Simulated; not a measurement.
Reactions of `OCOB[SiH3]`.

Isolated molecules relaxed with PBE0-D4/def2-TZVP; ΔE leaves out vibrations. CCSD(T)/CBS adds triple-zeta CCSD(T) − MP2 to the extrapolated MP2 energy (def2 sets, frozen cores). This one scheme is used for every species. DFT in def2-TZVPP. B3LYP here is the variant with VWN-RPA as its local correlation; programs differ in this. For Br, Ge outer-core shells are correlated without core-valence functions, which leaves a few kJ/mol of doubt a bond. Scalar relativity is left out up to krypton. Each species was taken in one conformer, which may not be the lowest.

```json
{"reaction": "`OCOB[SiH3]` + `[SiH3]S` → `[SiH3]BS[SiH3]` + `OCO`", "B3LYP-D4 (kJ/mol)": "37", "ωB97X-V (kJ/mol)": "39", "MP2/CBS(def2) (kJ/mol)": "28", "B2PLYP (kJ/mol)": "36"}
{"reaction": "`OCOB[SiH3]` + `BBr` → `OCBBr` + `OB[SiH3]`", "B3LYP-D4 (kJ/mol)": "-55", "ωB97X-V (kJ/mol)": "-53", "MP2/CBS(def2) (kJ/mol)": "-63", "B2PLYP (kJ/mol)": "-56"}
{"reaction": "`OCOB[SiH3]` + `[F][GeH2][SiH3]` → `[F][GeH2][SiH2][SiH3]` + `BOCO`", "B3LYP-D4 (kJ/mol)": "-33", "ωB97X-V (kJ/mol)": "-31", "MP2/CBS(def2) (kJ/mol)": "-36", "B2PLYP (kJ/mol)": "-34"}
{"reaction": "`OCOB[SiH3]` + `C[O][GeH]([OH])[Cl]` → `C[O][GeH]([Cl])[O][SiH3]` + `BOCO`", "B3LYP-D4 (kJ/mol)": "-126", "ωB97X-V (kJ/mol)": "-122", "MP2/CBS(def2) (kJ/mol)": "-134", "B2PLYP (kJ/mol)": "-129"}
```

(1) Give the CCSD(T)/CBS values in the same order. (Best estimate.)

Largest T1 diagnostic: 0.015, for `[SiH3]BS[SiH3]`.

Results:

(1) The calculation gave: 33, -58, -33, -126 kJ/mol.

Wall-clock times of runs on species here (4 to 13 atoms): PBE0-D4/def2-TZVPP single point (12 runs), 1 to 6 s each on 2 to 4 threads, plus one NVIDIA H100 GPU for one of the runs; PBE0-D4/def2-TZVP vibrational analysis (9 runs), 18 s to 3.1 min each on 2 to 4 threads. They ran on various AMD EPYC, Arm Neoverse and Intel Xeon processors (where recorded). Some hosts and some GPUs were shared with other jobs. The program was a development build.
